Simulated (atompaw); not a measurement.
# Pseudopotential generation for Cs (Z = 55): PAW (atompaw), PBEsol, scalar-relativistic.

caesium, PAW, made with atompaw 4.2.0.5 (PBEsol, scalar-relativistic). Core [Kr] 4d10 5s2, reference 5p6 5d0 6s1 6p0. Waves: 6s (bound): rc 3.00 bohr; 6s channel at 0.7 Ry: rc 3.00 bohr; 5p (bound): rc 3.00 bohr; 6p (bound, empty): rc 3.00 bohr; 5d (bound, empty): rc 3.00 bohr; 5d channel at 2.5 Ry: rc 3.00 bohr. Local part: bessel scheme, radius 2.08 bohr. Core correction: smooth core density matched at 2.85 bohr. Augmentation charge: besselshape compensation charge, radius 2.80 bohr; PAW radius 3.00 bohr; waves and projectors: custom polynom vanderbiltortho.

All-electron outer shells of the reference configuration (PBEsol, scalar-relativistic, ld1.x):

```json
{"shell": "4d", "level (eV)": "-74.20", "outermost node (bohr)": "0.33", "outermost maximum (bohr)": "0.72"}
{"shell": "5s", "level (eV)": "-26.79", "outermost node (bohr)": "0.82", "outermost maximum (bohr)": "1.54"}
{"shell": "5p", "level (eV)": "-13.55", "outermost node (bohr)": "0.89", "outermost maximum (bohr)": "1.79"}
{"shell": "6s", "level (eV)": "-2.08", "outermost node (bohr)": "2.11", "outermost maximum (bohr)": "4.80"}
{"shell": "6p", "level (eV)": "-0.73", "outermost node (bohr)": "2.61", "outermost maximum (bohr)": "6.64"}
{"shell": "5d", "level (eV)": "-0.38", "outermost node (bohr)": "1.06", "outermost maximum (bohr)": "3.42"}
```

Calculated quality:

- Cutoffs needed: 8 Ry and 15 Ry (the cutoffs (Ry, on a coarse ladder) from which the occupation-weighted sum of valence levels, in a spherical-Bessel basis at the reference potential, stays within 10 and 1 mRy of its value at 400 Ry)
- Ghost test: ghost state, extra bound levels that the all-electron valence spectrum of the same l lacks: s at -27.1 eV; a true bound ghost makes a file unfit for plane-wave use (spherical-Bessel basis up to 400 Ry, 20 bohr box)
- Lowest eigenvalue of the overlap operator: 0.53 (s channel)
- Overlap eigenvalues printed by atompaw (projector basis): 0.842, 1.19, 1.79, 51.3, 387, 1.05e+03
- Share of each valence orbital outside the PAW sphere: 6s 94 %, 5p 11 %, 6p 98 %, 5d 84 %

Generation and tests took about 5 s on one core of a shared server CPU.
